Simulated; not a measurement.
Reactions of H$_{5}$N$_{2}$Sb (`[NH2][SbH][NH2]`).

Computed with an electronic-structure code on PBE0-D4/def2-TZVP structures; ΔE is electronic, products minus reactants. CBS: MP2 limit from def2 TZ/QZ plus the TZ coupled-cluster correction, frozen cores. Double bonds are as drawn, so ΔE can hold a change between cis and trans. Functionals use def2-TZVPP. B3LYP here is the variant with VWN-RPA as its local correlation; programs differ in this. Elements past krypton have def2 core potentials. For Ga, Sb outer-core shells are correlated without core-valence functions, which leaves a few kJ/mol of doubt a bond. Scalar relativity is left out up to krypton. One conformer a species, not always the lowest.

| reaction | CCSD(T)/CBS(def2) (kJ/mol) |
| --- | --- |
| `[NH2][SbH][NH2]` + `[CH3][GaH][SiH3]` → `[CH3][SbH][NH2]` + `[NH2][GaH][SiH3]` | ? |
| `[NH2][SbH][NH2]` + `C/C(F)=C\O` → `[CH3][SbH][NH2]` + `N/C(F)=C\O` | 11 |
| `[NH2][SbH][NH2]` + `C=C[Si](N)(F)OC` → `C[O][SbH][NH2]` + `C=C[Si](N)(N)F` | 9 |
| `[NH2][SbH][NH2]` + `BN(C)[SiH2]S` → `[NH2][SbH][SH]` + `BN(C)[SiH2]N` | -66 |

(1) Fill in the missing values. (Best estimate.)

Largest T1 diagnostic: 0.015, for `[NH2][GaH][SiH3]`.

## Answers

(1) Computed: `[NH2][SbH][NH2]` + `[CH3][GaH][SiH3]` → `[CH3][SbH][NH2]` + `[NH2][GaH][SiH3]`: -61.1 kJ/mol.

Wall times of runs on species here (7 to 15 atoms): PBE0-D4/def2-TZVPP single point (12 runs), 1.5 to 4.9 s each on 2 to 4 threads, plus one NVIDIA H100 GPU for 2 of the runs; PBE0-D4/def2-TZVP vibrational analysis (6 runs), 99 s to 2.5 min each on 2 threads. They ran on various AMD EPYC and Arm Neoverse processors (where recorded). Some hosts and some GPUs were shared with other jobs. The program was a development build.
